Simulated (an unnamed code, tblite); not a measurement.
Forces on trans-PdBr2(PMe3)2 (C₆H₁₈Br₂P₂Pd) at its PBE-D4/def2-SVP geometry. Charge 0, multiplicity 1.

In the def2 sets Pd takes a core potential; there is no spin–orbit coupling. The xTB rows come from tblite.

GFN1-xTB (tblite), largest force 1.82 eV/Å:

```xyz
29
positions Å, forces eV/Å
Pd    0.000   -0.002   -0.005   -0.007    0.002    0.015
Br   -1.778    1.518   -0.799    0.558   -0.336    0.206
P    -1.478   -1.775    0.283    1.192    1.362   -0.218
C    -1.556   -2.355    2.025   -0.142   -0.279    0.354
C    -3.239   -1.517   -0.172   -0.518   -0.113   -0.072
C    -0.995   -3.266   -0.676   -0.046   -0.450   -0.147
H    -2.217   -3.241    2.122    0.407    0.459    0.125
H    -1.942   -1.534    2.661    0.183   -0.501   -0.239
H    -0.527   -2.602    2.351   -0.582    0.042   -0.046
H    -3.650   -0.675    0.418    0.102   -0.471   -0.289
H    -3.303   -1.234   -1.240   -0.067   -0.198    0.522
H    -3.824   -2.441    0.016    0.119    0.593   -0.172
H    -1.023   -3.023   -1.757    0.020   -0.240    0.532
H     0.044   -3.531   -0.400   -0.551   -0.009   -0.198
H    -1.681   -4.113   -0.468    0.479    0.340   -0.214
Br    1.767   -1.516    0.827   -0.548    0.340   -0.217
P     1.479    1.773   -0.290   -1.184   -1.368    0.201
C     3.257    1.487    0.075    0.521    0.102    0.052
C     1.490    2.426   -2.008    0.134    0.295   -0.345
C     1.046    3.223    0.751    0.046    0.441    0.159
H     3.840    2.414   -0.105   -0.117   -0.598    0.160
H     3.635    0.668   -0.566   -0.085    0.459    0.312
H     3.367    1.162    1.127    0.047    0.219   -0.515
H     1.841    1.631   -2.694   -0.166    0.491    0.271
H     0.450    2.694   -2.280    0.584   -0.046    0.021
H     2.155    3.311   -2.092   -0.418   -0.447   -0.134
H    -0.002    3.504    0.530    0.557   -0.001    0.178
H     1.119    2.935    1.818   -0.044    0.264   -0.520
H     1.726    4.077    0.550   -0.470   -0.352    0.217
```

GFN2-xTB (tblite), largest force 0.63 eV/Å:

```
Pd -0.006 0.002 0.017
Br 0.274 -0.298 0.147
P 0.155 0.397 -0.113
C -0.010 -0.135 0.224
C -0.290 -0.033 -0.049
C 0.049 -0.241 -0.087
H 0.387 0.492 -0.076
H 0.164 -0.395 -0.301
H -0.543 0.039 -0.102
H 0.178 -0.446 -0.243
H 0.026 -0.190 0.500
H 0.311 0.520 -0.107
H -0.006 -0.121 0.509
H -0.541 0.021 -0.144
H 0.393 0.482 -0.095
Br -0.262 0.310 -0.148
P -0.148 -0.408 0.082
C 0.291 0.025 0.042
C 0.004 0.147 -0.215
C -0.050 0.237 0.098
H -0.311 -0.522 0.106
H -0.167 0.430 0.270
H -0.043 0.215 -0.491
H -0.147 0.384 0.328
H 0.554 -0.043 0.077
H -0.390 -0.490 0.064
H 0.536 -0.034 0.120
H -0.017 0.143 -0.502
H -0.389 -0.488 0.088
```

PBE0-D4/def2-TZVP (unnamed code), largest force 0.57 eV/Å:

```
Pd -0.008 -0.001 0.017
Br 0.201 -0.188 0.096
P -0.243 -0.329 0.051
C 0.042 0.007 0.074
C -0.050 0.054 -0.026
C 0.058 -0.036 -0.042
H 0.334 0.451 -0.062
H 0.179 -0.408 -0.319
H -0.536 0.110 -0.161
H 0.205 -0.432 -0.281
H 0.036 -0.157 0.528
H 0.299 0.459 -0.091
H 0.000 -0.120 0.535
H -0.544 0.119 -0.140
H 0.342 0.435 -0.099
Br -0.184 0.201 -0.103
P 0.247 0.324 -0.061
C 0.048 -0.060 0.029
C -0.043 0.002 -0.070
C -0.065 0.031 0.043
H -0.298 -0.462 0.089
H -0.188 0.418 0.305
H -0.057 0.180 -0.520
H -0.161 0.396 0.346
H 0.545 -0.121 0.134
H -0.336 -0.449 0.052
H 0.542 -0.125 0.112
H -0.024 0.143 -0.529
H -0.340 -0.441 0.093
```

Wall times with 29 atoms in the input: PBE0-D4/def2-TZVP single point in the unnamed code, 79 s on 6 threads, on Intel Xeon at 2.5 GHz. Time covers all that its run computed. The hosts were shared, and the unnamed code was a development build.
